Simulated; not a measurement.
## What each rung costs, and what it gives

Saddle point of CH5ClGaN, closed shell (CH₅ClGaN ([CH3][Ga]([NH2])[Cl]) → GaNHCl ([NH][Ga][Cl]) + CH₄; bonds formed: C2–H4; bonds broken: Ga1–C2, N3–H4), PBE0-D4/def2-TZVP structure:

| atom | x (Å) | y (Å) | z (Å) |
| --- | --- | --- | --- |
| Ga1 | -0.6979 | 0.0095 | -0.9800 |
| C2 | 0.6006 | 0.5754 | 0.7490 |
| N3 | -0.4500 | -1.6165 | -0.3748 |
| H4 | 0.2459 | -0.6796 | 0.4516 |
| Cl5 | -1.3021 | 1.7093 | -2.0950 |
| H6 | -0.0998 | 1.2865 | 1.1941 |
| H7 | 1.3596 | 1.1087 | 0.1717 |
| H8 | 1.1329 | 0.1179 | 1.5913 |
| H9 | -0.7892 | -2.5113 | -0.7078 |

Barriers are electronic and count from the start structure reached by relaxing down the imaginary mode.

Basis: as named in each row; cores frozen in the correlated methods. Filled d shells of the heavier atoms are correlated. The def2 sets are not built for correlating such inner shells, so the correlated values are less sure here. B3LYP uses VWN-RPA correlation. Extrapolation: Hartree–Fock as exp(−7.88 √X), correlation as X^−2.97.

Times are rough, for one single point on 4 threads of a shared host (AMD EPYC 7B13).

The estimate by CCSD(T) at an estimated basis limit (MP2 extrapolated from triple and quadruple zeta, plus CCSD(T) − MP2 in triple zeta) is 348.6 kJ/mol.

| method | basis | time (s) | barrier (kJ/mol) | method less estimate |
| --- | --- | --- | --- | --- |
| HF | STO-3G | under 1 | 539.8 | 191.2 |
| SPW92 | def2-SVP | under 1 | 291.3 | -57.3 |
| PBE-D4 | STO-3G | under 1 | 313.1 | -35.5 |
| PBE-D4 | def2-SVP | under 1 | 303.1 | -45.6 |
| B3LYP-D4 | 6-31G | under 1 | 373.4 | 24.8 |
| PBE0-D4 | def2-SVP | under 1 | 340.1 | -8.5 |
| SPW92 | def2-TZVPP | under 1 | 294.3 | -54.3 |
| PBE-D4 | def2-TZVPP | 1 | 306.0 | -42.7 |
| BLYP-D4 | def2-TZVPP | 1 | 315.2 | -33.4 |
| B3LYP-D4 | def2-TZVPP | 2 | 341.9 | -6.7 |
| BHLYP-D4 | def2-TZVPP | 2 | 379.0 | 30.4 |
| PBE0-D4 | def2-TZVPP | 2 | 339.0 | -9.6 |
| CAM-B3LYP-D4 | def2-TZVPP | 3 | 358.6 | 10.0 |
| r2SCAN-D4 | def2-TZVPP | 3 | 328.1 | -20.5 |
| wB97M-V | def2-SVP | 3 | 355.6 | 7.0 |
| r2SCAN0-D4 | def2-TZVPP | 4 | 351.8 | 3.2 |
| CCSD(T) | def2-SVP | 4 | 355.8 | 7.2 |
| B2PLYP | def2-TZVPP | 4 | 342.4 | -6.3 |
| PBE-QIDH | def2-TZVPP | 4 | 353.0 | 4.4 |
| RPA on PBE | def2-TZVPP | 4 | 337.9 | -10.7 |
| wB97X-V | def2-TZVPP | 5 | 362.3 | 13.6 |
| wB97M-V | def2-TZVPP | 6 | 354.6 | 6.0 |
| B97M-V | def2-TZVPP | 6 | 338.4 | -10.2 |
| MP2 | def2-QZVPP | 19 | 339.0 | -9.6 |
| CCSD(T) | def2-TZVPP | 81 | 347.4 | -1.3 |

All methods are single points on the PBE0-D4 structures.

T1 diagnostic: at most 0.020. The restricted Hartree–Fock reference is unstable towards an unrestricted one at one or more of these structures.

Labels in which every atom is bracketed show which atoms are joined, not bond orders.
